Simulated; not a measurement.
Geometry optimisation, DFT PBE-D3(BJ), scalar-relativistic, plane waves, PAW.

input.yaml

```yaml
crystal:
  lattice:
    - [7.3, 0.0, 0.0]
    - [3.65, 6.321985, 0.0]
    - [0.0, 0.0, 18.73415]
  atoms:
    - { symbol: "Y", position: [0.0, 0.0, 0.0533785] }
    - { symbol: "Y", position: [0.5, 0.0, 0.0533785] }
    - { symbol: "Y", position: [0.0, 0.5, 0.0533785] }
    - { symbol: "Y", position: [0.5, 0.5, 0.0533785] }
    - { symbol: "Y", position: [-0.1666667, 0.3333333, 0.2064185] }
    - { symbol: "Y", position: [0.3333333, 0.3333333, 0.2064185] }
    - { symbol: "Y", position: [-0.1666667, 0.8333333, 0.2064185] }
    - { symbol: "Y", position: [0.3333333, 0.8333333, 0.2064185] }
    - { symbol: "Y", position: [0.0, 0.0, 0.3594585] }
    - { symbol: "Y", position: [0.5, 0.0, 0.3594585] }
    - { symbol: "Y", position: [0.0, 0.5, 0.3594585] }
    - { symbol: "Y", position: [0.5, 0.5, 0.3594585] }
    - { symbol: S, position: [0.1809483, 0.1462209, 0.4806276] }
    - { symbol: H, position: [0.1022956, 0.0175699, 0.4913033] }
    - { symbol: H, position: [0.3802492, -0.0087958, 0.4913033] }
basis:
  ecutwfc: 420.0
kpoints:
  mp_grid: { grid: [2, 2, 1] }
hamiltonian:
  xc: pbe
  dispersion: d3bj
scf:
  occupations: { method: fermi_dirac, width: 0.15 }
  lower_state_search: "off"
relax:
  f_tol: 0.08
  max_steps: 25
  adjacent_minimum: "off"
  constraints: [{ sites: [0, 1, 2, 3] }]
```

Run as:

```bash
$ dft run input.yaml --threads 2 --pin off --max-ram 5120MiB --backend cpu --events-out ev --progress --plain --runs-dir out
```

Problem. Where does it end, and by what steps?

Solution. The run converged. Limits of this set-up: coarse k mesh, thin slab, slab without dipole correction, a typed lattice constant that wasn't relaxed here. After 20 steps the energy has fallen by 4.966 eV; H14 moved furthest, 2.85 Å. Parted: S13–H14 (1.34 → 3.65 Å), S13–H15 (1.34 → 3.66 Å). Joined: Y11–H14 (4.05 → 2.25 Å), Y11–H15 (4.16 → 2.24 Å), Y12–H14 (4.22 → 2.26 Å), Y12–H15 (4.07 → 2.26 Å).

| step | energy less start (eV) | largest force component (eV/Å) | accepted |
| --- | --- | --- | --- |
| 0 | 0.0000 | 2.466 | yes |
| 1 | -0.2285 | 1.288 | yes |
| 2 | -0.3609 | 0.292 | yes |
| 3 | -0.4389 | 0.171 | yes |
| 4 | -0.5227 | 0.433 | yes |
| 5 | -0.6184 | 0.395 | yes |
| 6 | -0.7567 | 0.548 | yes |
| 7 | -0.9717 | 0.939 | yes |
| 8 | -1.2866 | 1.348 | yes |
| 9 | -1.7366 | 1.487 | yes |
| 10 | -2.2697 | 1.407 | yes |
| 11 | -2.8737 | 1.543 | yes |
| 12 | -3.4485 | 1.263 | yes |
| 13 | -3.8805 | 0.888 | yes |
| 14 | -4.2187 | 0.485 | yes |
| 15 | -4.4952 | 0.421 | yes |
| 16 | -4.7048 | 0.348 | yes |
| 17 | -4.8300 | 0.243 | yes |
| 18 | -4.9149 | 0.122 | yes |
| 19 | -4.9576 | 0.085 | yes |
| 20 | -4.9657 | 0.040 | yes |

```xyz
15
Lattice="7.3000 0.0000 0.0000 3.6500 6.3220 0.0000 0.0000 0.0000 18.7341" Properties=species:S:1:pos:R:3
Y 0.000 0.000 1.000
Y 3.650 0.000 1.000
Y 1.825 3.161 1.000
Y 5.475 3.161 1.000
Y 0.020 2.133 3.761
Y 3.629 2.137 3.766
Y 1.828 5.242 3.733
Y 5.470 5.272 3.733
Y 0.060 -0.074 6.592
Y 3.582 -0.075 6.597
Y 1.824 3.229 6.815
Y 5.478 3.288 6.551
S 1.817 1.012 8.259
H 0.039 -2.100 7.575
H 3.613 -2.100 7.581
```

Whether the end is a true minimum wasn't checked by a vibrational analysis.

Run time: 3 min on 2 threads of Intel(R) Xeon(R) Platinum 8175M CPU @ 2.50GHz (Skylake/Cascade Lake), with other jobs on the host, peak memory 1.3 GiB.
